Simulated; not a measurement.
Reaction (substitution at a C–Si bond): `O=C[SiH2]BO` + `N[SiH3]` → `O=CN[SiH3]` + `OB[SiH3]`

Program: an electronic-structure code. Geometries: PBE0-D4/def2-TZVP. ΔE: electronic, gas phase. CCSD(T)/CBS is the MP2 limit (def2-TZVPP, def2-QZVPP) plus CCSD(T) − MP2 in def2-TZVPP, frozen cores. This one scheme is used for every species. DFT in def2-TZVPP. B3LYP here is the variant with VWN-RPA as its local correlation; programs differ in this. Each species was taken in one conformer, which may not be the lowest.

(1) Is it downhill or uphill in electronic energy at CCSD(T)/CBS, and by how much? (An estimate is asked.)

(2) What do these levels give: PBE0-D4, B3LYP-D4, ωB97X-V, ωB97M-V, PBE0, B3LYP, HF/def2-QZVPP, MP2/def2-QZVPP, SCS-MP2/def2-QZVPP, HF/CBS(def2), MP2/CBS(def2), CCSD/CBS(def2)? (Best estimate.)

Largest T1 diagnostic among the species: 0.017.

Answers

(1) Computed: Downhill: ΔE = -45.4 kJ/mol.

(2) The program gave: PBE0-D4 -55.3, B3LYP-D4 -53.0, ωB97X-V -54.0, ωB97M-V -49.6, PBE0 -56.2, B3LYP -54.6, HF/def2-QZVPP -65.9, MP2/def2-QZVPP -50.5, SCS-MP2/def2-QZVPP -49.8, HF/CBS(def2) -65.9, MP2/CBS(def2) -49.1, CCSD/CBS(def2) -46.9 kJ/mol.

In def2-TZVPP, CCSD(T) changes the Hartree–Fock value by +17.3 kJ/mol (the triples alone add +1.5 kJ/mol) and MP2 changes it by +13.6 kJ/mol.

Wall-clock times of runs on species here (7 to 10 atoms): PBE0-D4/def2-TZVPP single point (4 runs), 0.6 to 2.7 s each; B97M-V/def2-TZVPP single point (3 runs), 2 to 11 s each; PBE0-D4/def2-TZVP relaxation (4 runs), 4 to 68 s each; PBE0-D4/def2-TZVP vibrational analysis (3 runs), 15 s to 1.8 min each. They ran on 2 to 4 threads of Arm Neoverse V1 or Arm Neoverse V2. The hosts were shared, and the program was a development build.
